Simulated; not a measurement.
Relaxations of different proposals for one formula. C3H8Si, drawn as C/C=C\[SiH3]. Multiplicity 1 throughout.

Start A:

```xyz
12

C      1.2661    -1.0030    -0.0016
C      1.0874     0.4606    -0.2843
C     -0.0964     1.0898    -0.2169
Si    -1.6933     0.2586     0.2335
H      2.3342    -1.2790    -0.1248
H      0.9592    -1.2306     1.0409
H      0.6602    -1.6054    -0.7107
H      1.9652     1.0388    -0.5578
H     -0.1376     2.1517    -0.4371
H     -2.6471     0.3940    -0.8773
H     -2.2511     0.8912     1.4378
H     -1.4468    -1.1666     0.4984
```
Charge 0, spin multiplicity 1.

The numbers are results of PBE0/def2-TZVP, restricted, not measurements.

|  | start | first stationary point | final structure | point group; torsions H5-C1-C2-C3, C2-C3-Si4-H10 (°) | ΔE (kcal/mol) |
|---|---|---|---|---|---|
| A | torsions set: H5-C1-C2-C3 = 180 deg, C2-C3-Si4-H10 = -120 deg | first-order saddle (Cs; mode on H; against the end: another conformation, C–C–C–H torsions 60/180° against 0/121/180°) | same bonds | Cs; 121, -121 | 0.0 |
| B | torsions set: H5-C1-C2-C3 = 0 deg, C2-C3-Si4-H10 = 0 deg | minimum | same bonds | Cs; 0, 0 | 0.0 |
| C | torsions set: H5-C1-C2-C3 = -60 deg, C2-C3-Si4-H10 = -60 deg | first-order saddle (Cs; mode on H; against the end: another conformation, C–C–C–H torsions 59/60/180° against 0/121/122/180°) | same bonds | Cs; 0, -62 | 0.1 |
| D | torsions set: H5-C1-C2-C3 = 120 deg, C2-C3-Si4-H10 = -60 deg | very flat minimum | same bonds | Cs; 121, -60 | 0.1 |
| E | flat 2D drawing with 0.05 A of noise | minimum of the loosely bound pieces | complex of C3H6Si + H2 (closest contact C···H 3.0 Å), C=CC=[SiH2].[H][H] | C1 | 55.6 |
| F | torsions set: H5-C1-C2-C3 = 120 deg, C2-C3-Si4-H10 = 180 deg | very flat minimum | same bonds | Cs; 121, -180 | 0.1 |
| G | force-field geometry of the drawing | first-order saddle (Cs; mode on H; against the end: another conformation, C–C–C–H torsions 60/180° against 0/121/122/180°) | same bonds | C1; -122, -63 | 0.1 |

A symmetric start tends to keep its symmetry and may stop on a saddle point; such points were followed down their imaginary modes. ΔE is the electronic energy of the final structure above the lowest one found. Bonds are judged by distance (1.2 times the sum of covalent radii, 1.32 for bridging hydrogen, 1.5 where pieces are held stiffly; atoms across a flat four-ring of two O, N, S or halogen bridges, and doubly bridged s-block atoms, are not joined). An optimiser finds the nearest stationary point, so a lower structure may exist.
E: Distances between the pieces and their soft modes are only loosely converged.
